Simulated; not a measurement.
Q: Coulomb parameter of the 5f shell of the mendelevium ion Md2+ in the model configuration [Rn] 5f11 7p2, as a second difference U = [E(n + 0.25) + E(n - 0.25) - 2 E(n)] / (0.25)^2 with all orbitals relaxed. "Bare": the charge of the atom changes with n. "Screened": the 7p shell takes up the change at fixed total charge, which measures U(5f,5f) + U(7p,7p) - 2 U(5f,7p). Method: Dirac Kohn-Sham, PBE, spin-unpolarised, spherical densities, point nucleus; open shells are shared between the two j in proportion to 2j + 1; computed with a radial shooting solver on a logarithmic mesh with Libxc functionals. Estimate both.

A: U(bare) = 15.708 eV, U(screened by 7p) = 6.771 eV.

Cost: 5 timed runs behind this took 0.3 to 0.34 s of wall time each (median 0.32 s), on one thread (processor not recorded).
